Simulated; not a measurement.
Am+, 94 electrons, occupied as [Rn] 5f7 7s1. Calculated with a radial shooting solver on a logarithmic mesh with Libxc functionals: scalar-relativistic Kohn-Sham, LDA (Slater exchange, Perdew-Wang correlation), spin-polarised, spherical densities, point nucleus; open shells are filled with parallel spins first (spin-orbit coupling, left out, can overturn this in heavy ions).

Unscreened Slater integrals over Kohn-Sham orbitals (eV). They are taken over the spin-up orbitals.

| integral | value |
|---|---|
| F0(7s,7s) | 6.7637 |
| F0(7s,5f) | 8.4740 |
| G3(7s,5f) | 0.59029 |
| F0(7s,6p) | 8.2482 |
| G1(7s,6p) | 0.87021 |
| F0(7s,6s) | 8.4511 |
| G0(7s,6s) | 0.33561 |
| F0(5f,5f) | 18.876 |
| F2(5f,5f) | 9.1648 |
| F4(5f,5f) | 5.9134 |
| F6(5f,5f) | 4.3164 |
| F0(5f,6p) | 15.655 |
| F2(5f,6p) | 7.0466 |
| G2(5f,6p) | 4.9470 |
| G4(5f,6p) | 3.5825 |
| F0(5f,6s) | 18.080 |
| G3(5f,6s) | 5.8580 |
| F0(6p,6p) | 14.149 |
| F2(6p,6p) | 7.7003 |
| F0(6p,6s) | 15.564 |
| G1(6p,6s) | 9.5423 |
| F0(6s,6s) | 17.719 |

Derived for the open shells (J is the average intra-shell exchange parameter used in DFT+U). 5f: F4/F2 = 0.645, F6/F2 = 0.471, J = (286 F2 + 195 F4 + 250 F6)/6435 = 0.7542 eV.

Time and hardware: the calculation behind this took 0.37 s (wall time) on one thread (processor not recorded).
